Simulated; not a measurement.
Program: an electronic-structure code. Geometries: PBE0-D4/def2-TZVP. ΔE: electronic, gas phase. CCSD(T)/CBS is the MP2 limit (def2-TZVPP, def2-QZVPP) plus CCSD(T) − MP2 in def2-TZVPP, frozen cores. This one scheme is used for every species. One conformer a species, not always the lowest. Close contacts that the SMILES don't draw, and that count in the energies: S···Al 2.56 Å in `[F][AlH][CH2][SiH2]S`.

Consider the substitution at a C–Al bond: `[F][AlH][CH2][SiH2]S` + HCl → `S[SiH2]CCl` + `[F][AlH2]`.

`[F][AlH][CH2][SiH2]S`:

```xyz
11

F    -1.653   -0.312   -2.019
Al   -0.212   -0.756   -1.310
C    -0.322   -0.949    0.670
Si    0.532    0.616    1.101
S     0.726    1.589   -0.890
H     0.862   -1.530   -2.174
H    -1.368   -0.947    0.988
H     0.179   -1.830    1.075
H    -0.156    1.602    1.971
H     1.951    0.467    1.504
H    -0.537    2.051   -0.916
```

HCl:

```xyz
2

Cl   -0.227    0.147   -0.579
H     0.227   -0.147    0.579
```

`S[SiH2]CCl`:

Cartesian coordinates in Å:
```
S 2.095 -1.013 0.030
Si 0.205 -0.323 -0.698
C -0.872 0.314 0.705
Cl -2.429 0.847 0.008
H 2.565 0.217 0.295
H -0.436 -1.510 -1.309
H 0.380 0.763 -1.692
H -0.427 1.168 1.217
H -1.080 -0.462 1.442
```

`[F][AlH2]`:

```xyz
4

F    -0.998   -1.239   -0.103
Al    0.034    0.043    0.004
H     0.453    0.505    1.451
H     0.511    0.691   -1.351
```

```tsv
species	CCSD(T)/CBS(def2) energy (Eh)
`[F][AlH][CH2][SiH2]S`	-1070.45558
HCl	-460.38127
`S[SiH2]CCl`	-1187.72196
`[F][AlH2]`	-343.06661
```

Problem. Work out ΔE.

Solution. ΔE = (-1187.72196) + (-343.06661) − (-1070.45558) − (-460.38127) = 0.04828 Eh = +126.8 kJ/mol.

Largest T1 diagnostic among the species: 0.012.

From PBE to PBE0 (25 % exact exchange), in def2-TZVPP and without D4, ΔE moves by +3.7 kJ/mol. The D4 term adds +8.6 kJ/mol with B3LYP and +4.6 kJ/mol with PBE0; it sums over pairs of atoms, weighted by their polarisabilities, and B3LYP, whose exchange is more repulsive, gets the larger term. In def2-TZVPP, CCSD(T) changes the Hartree–Fock value by +30.3 kJ/mol (the triples alone add +3.3 kJ/mol) and MP2 changes it by +33.8 kJ/mol.

B3LYP here is the variant with VWN-RPA as its local correlation; programs differ in this.

Wall times of runs on species here (2 to 11 atoms): PBE0-D4/def2-TZVPP single point (4 runs), 0.2 to 3.5 s each; CCSD(T)/def2-QZVPP single point (2 runs), 0.95 to 4.2 s each; PBE0-D4/def2-TZVP vibrational analysis (3 runs), 1.5 s to 2.1 min each; PBE0-D4/def2-TZVP relaxation (4 runs), 0.65 to 37 s each; MP2/def2-QZVPP single point (2 runs), 20 to 23 s each; CCSD(T)/def2-TZVPP single point (4 runs), 0.25 to 96 s each. They ran on 2 to 4 threads of Arm Neoverse V2 or Intel Xeon Platinum 8488C (where recorded). Some hosts were shared, and the program was a development build.
